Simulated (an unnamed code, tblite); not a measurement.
X3Zr-Y-SiH3: gap (eV) at several levels, gas phase, relaxed structures; the unnamed code, xTB through tblite. Core potentials for Zr in the def2 sets, no spin–orbit coupling. Singlets are spin-restricted. Names give formal oxidation states. The structures are stationary points that may keep the symmetry of their start.

```tsv
species	state	geometry	GFN1-xTB	PBE-D4/def2-TZVP	PBE-D4/def2-TZVPD	PBE0-D4/def2-SVP	PBE0-D4/def2-TZVP
(F)3Zr-NH-SiH3 (ZrSiNF3H4)	singlet	PBE0-D4/def2-SVP	2.54	4.80	4.79	7.09	7.07
(Me)3Zr-O-SiH3 (C3H12OSiZr)	singlet	PBE0-D4/def2-SVP	2.29	4.34	4.34	6.69	6.64
(Me)3Zr-NH-SiH3 (C3H13NSiZr)	singlet	PBE-D4/def2-SVP	2.22	4.01	4.01	6.32	6.30
```

Question: Estimate the column for GFN2-xTB.

Answer: (F)3Zr-NH-SiH3 (ZrSiNF3H4) 3.05; (Me)3Zr-O-SiH3 (C3H12OSiZr) 2.41; (Me)3Zr-NH-SiH3 (C3H13NSiZr) 2.28.

Over the 3 species that have every level, the mean is 2.35 at GFN1-xTB, 2.58 at GFN2-xTB, 4.38 at PBE-D4/def2-TZVP, 4.38 at PBE-D4/def2-TZVPD, 6.70 at PBE0-D4/def2-SVP, 6.67 at PBE0-D4/def2-TZVP. Orbital gaps grow with the share of exact exchange and aren't one observable across functionals.
